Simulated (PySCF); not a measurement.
Te (SMILES [Te]), triplet (core potentials on Te).

Input for PySCF:
```python
from pyscf import gto, scf, dft

mol = gto.M(
    atom='''
Te    0.000000    0.000000    0.000000
''',
    basis='def2-tzvp',
    ecp={'Te': 'def2-tzvp'},
    charge=0,
    spin=2,
    verbose=4,
)

mf = dft.UKS(mol)
mf.xc = 'mn12l'
mf.kernel()
```

Q: What dipole moment does MN12L/def2-TZVP (PySCF) give?

A: 0.00 D

Q: Give the number of basis functions at the level MN12L/def2-TZVP.

A: 50

Q: What total energy does MN12L/def2-TZVP give?

A: -265.650348 Ha

Q: What <S^2> does MN12L/def2-TZVP give?

A: 2.009

Q: What HOMO energy does MN12L/def2-TZVP give?

A: -5.17 eV

These values belong to the state on which the SCF converged, which isn't shown to be the lowest.
